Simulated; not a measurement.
Consider the formal hydrolysis of a C–N bond: `NC[S][GeH3]` + H₂O → `OC[S][GeH3]` + NH₃.

Computed with an electronic-structure code on PBE0-D4/def2-TZVP structures; ΔE is electronic, products minus reactants. CBS: MP2 limit from def2 TZ/QZ plus the TZ coupled-cluster correction, frozen cores. This one scheme is used for every species. Functionals use def2-TZVPP. For Ge outer-core shells are correlated without core-valence functions, which leaves a few kJ/mol of doubt a bond. Scalar relativity is left out up to krypton. Each species was taken in one conformer, which may not be the lowest.

**Question.** Is it downhill or uphill in electronic energy at CCSD(T)/CBS, and by how much? (Best estimate.)

**Answer.** The calculation gave: Uphill: ΔE = +19.9 kJ/mol.

**Question.** What do these levels give: r2SCAN-D4, PBE, PBE0, MP2/def2-TZVPP, CCSD/def2-TZVPP, HF/def2-QZVPP? (Best estimate.)

**Answer.** Computed: r2SCAN-D4 11.5, PBE 9.7, PBE0 14.0, MP2/def2-TZVPP 22.9, CCSD/def2-TZVPP 18.7, HF/def2-QZVPP 12.6 kJ/mol.

Largest T1 diagnostic among the species: 0.012.

From PBE to PBE0 (25 % exact exchange), in def2-TZVPP and without D4, ΔE moves by +4.4 kJ/mol. The D4 term adds +4.7 kJ/mol with B3LYP and +2.5 kJ/mol with PBE0; it sums over pairs of atoms, weighted by their polarisabilities, and B3LYP, whose exchange is more repulsive, gets the larger term. In def2-TZVPP, CCSD(T) changes the Hartree–Fock value by +5.4 kJ/mol (the triples alone add −0.2 kJ/mol) and MP2 changes it by +9.8 kJ/mol.

B3LYP here is the variant with VWN-RPA as its local correlation; programs differ in this.

Wall times of runs on species here (3 to 11 atoms): PBE0-D4/def2-TZVPP single point (4 runs), 0.2 to 3.2 s each on 2 to 4 threads; CCSD(T)/def2-QZVPP single point (2 runs), 1.4 to 10 s each on 2 threads; PBE0-D4/def2-TZVP relaxation (4 runs), 0.8 to 59 s each on 2 to 4 threads; CCSD(T)/def2-TZVPP single point (4 runs), 0.3 s to 2.7 min each on 2 to 4 threads. They ran on various AMD EPYC, Arm Neoverse and Intel Xeon processors (where recorded). Some hosts were shared with other jobs. The program was a development build.
